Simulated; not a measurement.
The structure below was handed to an optimiser as a first guess. NH4, start shape: square pyramidal with the centre at the apex.

```xyz
5

N      0.0000     0.0000     0.3403
H      0.9122     0.0000    -0.0851
H      0.0000     0.9122    -0.0851
H     -0.9122     0.0000    -0.0851
H      0.0000    -0.9122    -0.0851
```
Charge 0, spin multiplicity 2.

Level of theory: frozen-core CCSD(T)/def2-TZVP, unrestricted as run.

After 12 energy evaluations the energy has fallen by 4.32 eV and the intended bonds are there, in a shape that is tetrahedral. The end point (Td): minimum.

Final geometry:
```xyz
5

N      0.0000     0.0000     0.0000
H      0.8612     0.0000     0.6090
H      0.0000     0.8613    -0.6090
H     -0.8612     0.0000     0.6090
H      0.0000    -0.8613    -0.6090
```

Another start of this set ends 0.422 eV lower at this level (H3N + H, closest contact H···H 3.73 Å; Cs). At the end point <S²> of the reference = 0.75. Bonds are judged by distance (1.2 times the sum of covalent radii, 1.32 for bridging hydrogen, 1.5 where pieces are held stiffly; atoms across a flat four-ring of two O, N, S or halogen bridges, and doubly bridged s-block atoms, are not joined).
